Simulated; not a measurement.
Born–Oppenheimer molecular dynamics of CH₂FOSi (6 atoms, charge 0, multiplicity 2). It starts from a relaxed structure.

Computed with UHF/STO-3G.

| Property | Result |
| --- | --- |
| ensemble | NVT, Langevin thermostat |
| time step | 0.25 fs |
| steps asked | 166 |
| set temperature | 2000 K |
| friction | 0.02 /fs |
| temperature schedule | 41 steps to 2000 K, then 125 steps to 10 K |
| seed | 982606 |

First frame:

```xyz
6
Properties=species:S:1:pos:R:3
C -0.482 0.923 -0.924
Si -0.375 -0.441 0.258
O 1.183 -0.629 0.859
F -0.635 -1.851 -0.491
H -1.136 1.788 -1.006
H 1.445 0.210 1.304
```

Problem. What does the run give?

Solution. The run went to its last step.

| Item | Value |
| --- | --- |
| steps done | 166 |
| time covered | 41.5 fs |
| mean temperature over the second half | 1079 K |
| spread of the potential energy over the second half | 17.4 meV per atom |
| mean potential energy of the second half above the start | 86.7 meV per atom |

The schedule's set-point averaged 671 K over the second half and the system 1079 K, so it lags behind the ramp. A run of 0.042 ps of so small a system gives no equilibrium averages. Limits of this set-up: minimal basis.

Problem. What happens to the structure?

Solution. The same pairs are bonded in the first frame and the last. Pairs count as bonded within 1.25 times the sum of covalent radii (0.12 Å more for H–H). This is one draw of velocities; another would differ in detail.

Problem. How do temperature and energy run in time?

Solution. 
```tsv
time (fs)	T (K)	potential energy less start (eV)
0.0	1667	0.000
1.2	1365	0.181
2.5	1348	0.278
3.8	1382	0.165
5.0	988	0.301
6.2	1075	0.390
7.5	1589	0.373
8.8	1785	0.321
10.0	1658	0.375
11.2	1399	0.451
12.5	1173	0.448
13.8	1050	0.489
15.0	860	0.559
16.2	950	0.552
17.5	1325	0.504
18.8	1381	0.452
20.0	1121	0.443
21.2	1244	0.413
22.5	1303	0.417
23.8	1199	0.442
25.0	1214	0.451
26.2	1228	0.423
27.5	1332	0.428
28.8	1175	0.467
30.0	1271	0.515
31.2	1143	0.569
32.5	1031	0.625
33.8	934	0.678
35.0	870	0.693
36.2	888	0.688
37.5	825	0.629
38.8	889	0.537
40.0	925	0.461
41.2	981	0.369
```

Run time: 64 s on 1 thread of Arm Neoverse V1 (shared host), peak memory 0.079 GiB.
